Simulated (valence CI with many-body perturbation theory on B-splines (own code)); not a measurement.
# Rg⁷⁺: key properties

Level of theory: relativistic CI+MBPT: four valence electrons over a frozen Dirac-Fock core [Rn] 5f14, a basis of 7 s, 7 p, 8 d, 6 f, 4 g, 1 h functions for each j, with the one-electron correlation potential Σ1 (screened to all orders), the two-electron term Σ2, the three-electron term Σ3, Breit, model QED; selected single and double excitations, second order for the rest, scaled by the run's own slope (own B-spline code, finite nucleus).

No measured levels were compared; by estimate terms of the open shell hold to 2 to 4 % of their energy, and close levels can change places; different configurations can be misplaced against each other by 1,000 to 8,000 cm⁻¹. Only levels of the ground parity were solved; by the run's estimate the other parity begins above the list, which can be wrong where configurations are misplaced. The start configuration was taken from a lighter ion of the sequence.

Levels are named by their leading jj configuration (3d3/2^4 stands for four electrons in 3d with j = 3/2), which in mixed levels can hold well under half, so a name can repeat and another be missing.

Rates and lifetimes use the calculated energies. Strong lines usually hold to 10 to 20 %, long lifetimes can be off by a factor of two.

(1) What is the ground level?

(2) What is the ionisation energy?

(3) How well does LS coupling describe the low levels?

## Answers

(1) (6d3/2^4) J=0, composition 56 % 6d4 3P + 33 % 6d4 5D + 10 % 6d4 1S.

(2) 101.53 eV.

(3) Among the lowest 20 levels the leading LS term, summed over configurations, holds 49 % on average. For single configurations the figures are 48 % in LS and 86 % in jj coupling. Terms mix most in the J = 4 level at 36350 cm⁻¹, where the leading one holds 30 %.

The run behind this took 1.8 min of wall time on one thread of Arm Neoverse V2. The host was shared with other jobs, which can slow a run.
